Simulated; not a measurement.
All-electron atom: Rg in [Rn] 5f14 6d10 7s1 (a chosen configuration; the ground configuration is not known). Calculated with a radial shooting solver on a logarithmic mesh with Libxc functionals: Dirac Kohn-Sham, LDA (Slater exchange, Perdew-Wang correlation), spin-unpolarised, spherical densities, point nucleus.

Normalised radial functions P(r) = r R(r) (large component), r in bohr:

r,7s1/2,6d3/2
0.0007464,0.0433,0.0000
0.001045,0.0501,0.0001
0.001473,0.0569,0.0002
0.002062,0.0623,0.0004
0.002885,0.0648,0.0008
0.004037,0.0619,0.0016
0.005649,0.0503,0.0033
0.007905,0.0270,0.0070
0.01115,-0.0101,0.0150
0.0156,-0.0535,0.0305
0.02184,-0.0869,0.0591
0.03056,-0.0821,0.1058
0.04276,-0.0165,0.1659
0.05983,0.0853,0.2093
0.08372,0.1232,0.1708
0.1181,0.0001,-0.0091
0.1653,-0.1615,-0.2350
0.2313,-0.0788,-0.2428
0.3236,0.1926,0.0997
0.4528,0.1493,0.4122
0.6337,-0.2421,0.1841
0.8939,-0.2998,-0.4406
1.251,0.1817,-0.8270
1.75,0.6431,-0.7688
2.449,0.6955,-0.4866
3.427,0.4512,-0.2253
4.796,0.1852,-0.0736
6.765,0.0426,-0.0146
9.467,0.0051,-0.0016
13.25,0.0002,-0.0001
18.54,0.0000,0.0000

7s1/2: eigenvalue -8.828 eV, 6 radial nodes at r = 0.0103, 0.0453, 0.118, 0.255, 0.519, 1.12 bohr, <r> = 2.55 bohr, 90 % of the charge inside 3.77 bohr. 6d3/2: eigenvalue -8.399 eV, 3 radial nodes at r = 0.117, 0.299, 0.706 bohr, <r> = 1.76 bohr, 90 % of the charge inside 2.71 bohr.

Cost: the run behind this took 0.35 s on one thread of Arm Neoverse N1. The host was shared with other jobs, which can slow a run.
